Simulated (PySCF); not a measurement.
Predicted microwave data (PBE0-D3(BJ)/def2-SVP geometry optimisation, gas phase in PySCF 2.14.0) for one isomer of C9H14CuNO:

- Rotational constants: A = 1122, B = 568.5, C = 381.0 MHz
- Dipole components: |μa| = 1.10 D, |μb| = 1.76 D, |μc| = 0.10 D
- Inertial defect: -12.71 u·Å²
- κ: -0.49

**Question.** Which structure is it? (One computed conformer of each.)
A. Cu(py)(OtBu) (`CC(C)(C)[O][Cu]<-[n]1ccccc1`)
B. `CC1=CC(C)=[NH]->[Cu]2([O]1)<-[C](C)#[C]->2C` (Cu(acnac)(C2Me2))

**Answer.** B. It is CC1=CC(C)=[NH]->[Cu]2([O]1)<-[C](C)#[C]->2C, an asymmetric top. The candidates at the same level (rigid rotor, commonest isotopes):

```json
{"SMILES": "CC(C)(C)[O][Cu]<-[n]1ccccc1", "A (MHz)": "2452", "B (MHz)": "322.1", "C (MHz)": "303.6", "μa (D)": "8.89", "μb (D)": "1.42", "μc (D)": "0.09", "Δ (u·Å²)": "-110.45", "point group": "near Cs", "rotor": "near-prolate asymmetric top"}
{"SMILES": "CC1=CC(C)=[NH]->[Cu]2([O]1)<-[C](C)#[C]->2C", "A (MHz)": "1122", "B (MHz)": "568.5", "C (MHz)": "381.0", "μa (D)": "1.10", "μb (D)": "1.76", "μc (D)": "0.10", "Δ (u·Å²)": "-12.71", "point group": "–", "rotor": "asymmetric top"}
```

`CC(C)(C)[O][Cu]<-[n]1ccccc1` has A 118 % too high. No structure here is proved a minimum.

Timing: of two timed runs behind this (PBE0-D3(BJ)/def2-SVP geometry optimisation; inputs of 26 atoms), the shorter took 5.5 min of wall time and the longer 7.7 min, on 2 threads of AMD EPYC 7R43 or AMD EPYC 9R45. The hosts were shared, so the times are rough.
